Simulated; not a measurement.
Reactions of `F[SiH](Cl)Cl`.

Computed with an electronic-structure code on PBE0-D4/def2-TZVP structures; ΔE is electronic, products minus reactants. CCSD(T)/CBS adds triple-zeta CCSD(T) − MP2 to the extrapolated MP2 energy (def2 sets, frozen cores). This one scheme is used for every species. DFT in def2-TZVPP. def2 core potentials past Kr. For Ge, I outer-core shells are correlated without core-valence functions, which leaves a few kJ/mol of doubt a bond. Scalar relativity is left out up to krypton. Each species was taken in one conformer, which may not be the lowest. Close contacts that the SMILES don't draw, and that count in the energies: S···B 2.11 Å in `BCS[SiH](F)Cl`.

```csv
reaction,CCSD(T)/CBS(def2) (kJ/mol)
`F[SiH](Cl)Cl` + `[NH2][GeH3]` → `F[SiH](Cl)[NH][GeH3]` + HCl,?
`F[SiH](Cl)Cl` + `BCS` → `BCS[SiH](F)Cl` + HCl,7
`F[SiH](Cl)Cl` + `C#C[SiH](F)CF` → `C#C[Si](F)(Cl)Cl` + `FC[SiH2]F`,7
`F[SiH](Cl)Cl` + NH₃ → `N[SiH](Cl)Cl` + H–F,75
`F[SiH](Cl)Cl` + `B1CO1` → `F[Si@H](Cl)[C@H]1BO1` + HCl,95
`F[SiH](Cl)Cl` + HCl → trichlorosilane + H–F,?
`F[SiH](Cl)Cl` + `O[SiH](Cl)CF` → `FC[SiH](F)Cl` + `O[SiH](Cl)Cl`,-3
`F[SiH](Cl)Cl` + silanol → `[SiH3]O[SiH](Cl)Cl` + H–F,11
`F[SiH](Cl)Cl` + `C=C[SiH2]N` → `C=C[SiH2]N[SiH](Cl)Cl` + H–F,58
`F[SiH](Cl)Cl` + HI → `Cl[SiH](Cl)I` + H–F,?
```

Task: Fill in the missing values. (An estimate is asked.)

Result: The calculation gave: `F[SiH](Cl)Cl` + `[NH2][GeH3]` → `F[SiH](Cl)[NH][GeH3]` + HCl: +10.6 kJ/mol; `F[SiH](Cl)Cl` + HCl → trichlorosilane + H–F: +45.5 kJ/mol; `F[SiH](Cl)Cl` + HI → `Cl[SiH](Cl)I` + H–F: +58.6 kJ/mol.

Largest T1 diagnostic: 0.016, for `B1CO1`.

Wall-clock times of runs on species here (2 to 14 atoms): PBE0-D4/def2-TZVPP single point (24 runs), 0.15 to 13 s each on 2 to 4 threads, plus one NVIDIA H100 GPU for one of the runs; PBE0-D4/def2-TZVP vibrational analysis (18 runs), 1.2 s to 5.3 min each on 2 to 4 threads. They ran on various AMD EPYC and Arm Neoverse processors (where recorded). Some hosts and some GPUs were shared, and the program was a development build.
